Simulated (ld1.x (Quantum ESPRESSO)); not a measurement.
# Cutoff test, polonium, PAW

| Item | Value |
| --- | --- |
| Element | Po |
| Generator | ld1.x (Quantum ESPRESSO) 7.5 |
| Type | PAW |
| Functional | PBE |
| Relativity | scalar-relativistic |
| Frozen core | [Xe] 4f14 |
| Valence charge | 16 |
| Reference configuration | 5d10 6s2 6p4 |
| Partial waves | 6s (bound): rcut 2.00, rcutus 2.15 bohr; 6s channel at 2.05 Ry: rcut 2.00, rcutus 2.15 bohr; 6p (bound): rcut 1.85, rcutus 2.20 bohr; 6p channel at 4.05 Ry: rcut 1.85, rcutus 2.20 bohr; 5d (bound): rcut 1.35, rcutus 1.85 bohr; 5d channel at -1.3 Ry: rcut 1.35, rcutus 1.85 bohr |
| Local potential | all-electron potential smoothed inside 1.95 bohr (lloc = -1) |
| Core correction | a·sin(br)/r model core, default radius (ld1.x builds one for every PAW set, though the input has nlcc=.false.) |
| Augmentation charge | BESSEL, radius 1.40 bohr |

The pseudo-atom Hamiltonian at the reference potential is diagonalised in spherical Bessel functions j_l(qr) that vanish at 20 bohr, with q² up to the cutoff. All-electron valence levels (Ry): 6s -1.2430, 6p -0.4132, 5d -2.4423.

Task: How do the lowest levels (Ry) of each channel move with the cutoff, and are there ghosts?

Result:

```json
{"cutoff (Ry)": "8", "s #1": "-1.2428", "p #1": "-0.4128", "d #1": "-1.3826", "f #1": "0.1110", "f #2": "0.2313", "Σ f·Δε (mRy)": "10599.0"}
{"cutoff (Ry)": "10", "s #1": "-1.2428", "p #1": "-0.4130", "d #1": "-1.7700", "f #1": "0.1110", "f #2": "0.2312", "Σ f·Δε (mRy)": "6724.5"}
{"cutoff (Ry)": "15", "s #1": "-1.2429", "p #1": "-0.4131", "d #1": "-2.2237", "f #1": "0.1110", "f #2": "0.2312", "Σ f·Δε (mRy)": "2187.3"}
{"cutoff (Ry)": "21", "s #1": "-1.2430", "p #1": "-0.4132", "d #1": "-2.4063", "f #1": "0.1110", "f #2": "0.2312", "Σ f·Δε (mRy)": "360.1"}
{"cutoff (Ry)": "25", "s #1": "-1.2430", "p #1": "-0.4132", "d #1": "-2.4279", "f #1": "0.1110", "f #2": "0.2312", "Σ f·Δε (mRy)": "144.4"}
{"cutoff (Ry)": "30", "s #1": "-1.2430", "p #1": "-0.4132", "d #1": "-2.4396", "f #1": "0.1110", "f #2": "0.2312", "Σ f·Δε (mRy)": "26.9"}
{"cutoff (Ry)": "40", "s #1": "-1.2431", "p #1": "-0.4132", "d #1": "-2.4415", "f #1": "0.1110", "f #2": "0.2312", "Σ f·Δε (mRy)": "8.5"}
{"cutoff (Ry)": "50", "s #1": "-1.2431", "p #1": "-0.4132", "d #1": "-2.4421", "f #1": "0.1110", "f #2": "0.2312", "Σ f·Δε (mRy)": "1.7"}
{"cutoff (Ry)": "55", "s #1": "-1.2431", "p #1": "-0.4132", "d #1": "-2.4422", "f #1": "0.1110", "f #2": "0.2312", "Σ f·Δε (mRy)": "1.1"}
{"cutoff (Ry)": "60", "s #1": "-1.2431", "p #1": "-0.4132", "d #1": "-2.4422", "f #1": "0.1110", "f #2": "0.2312", "Σ f·Δε (mRy)": "1.0"}
{"cutoff (Ry)": "80", "s #1": "-1.2431", "p #1": "-0.4132", "d #1": "-2.4423", "f #1": "0.1110", "f #2": "0.2312", "Σ f·Δε (mRy)": "0.3"}
{"cutoff (Ry)": "400", "s #1": "-1.2431", "p #1": "-0.4132", "d #1": "-2.4423", "f #1": "0.1110", "f #2": "0.2312", "Σ f·Δε (mRy)": "0.0"}
```

Result: no extra level below or beside the all-electron valence levels (s, p, d, f tested); 10 mRy is reached at 35 Ry and 1 mRy at 60 Ry.

Cost: the calculation behind this took 3.6 s (wall time) on one thread (processor not recorded).
